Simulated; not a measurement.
Species: As+. Configuration: [Ar] 3d10 4s2 4p2. Method: Dirac Kohn-Sham, PBEsol, spin-unpolarised, spherical densities, finite nucleus; open shells fill j = l - 1/2 first; Fermi nuclear charge, rms radius 4.0968 fm; computed with a radial shooting solver on a logarithmic mesh with Libxc functionals.

Normalised radial functions P(r) = r R(r) (large component), r in bohr:

r	4p3/2
0.003937	0.0016
0.005168	0.0027
0.00673	0.0044
0.008833	0.0072
0.01159	0.0119
0.01522	0.0192
0.01998	0.0304
0.02622	0.0471
0.03442	0.0706
0.04517	0.1012
0.0593	0.1368
0.07783	0.1704
0.1022	0.1880
0.133	0.1712
0.1746	0.1001
0.2292	-0.0281
0.3008	-0.1825
0.3949	-0.2952
0.5183	-0.2892
0.6803	-0.1297
0.893	0.1456
1.172	0.4429
1.538	0.6566
2.003	0.7123
2.629	0.6016
3.451	0.3896
4.53	0.1882
5.946	0.0636
7.805	0.0135

4p3/2 (empty): eigenvalue -13.159 eV, 2 radial nodes at r = 0.218, 0.781 bohr, <r> = 2.32 bohr, 90 % of the charge inside 3.53 bohr.

Time and hardware: the calculation behind this took 0.15 s on one thread of Arm Neoverse N1. The host was shared with other jobs, which can slow a run.
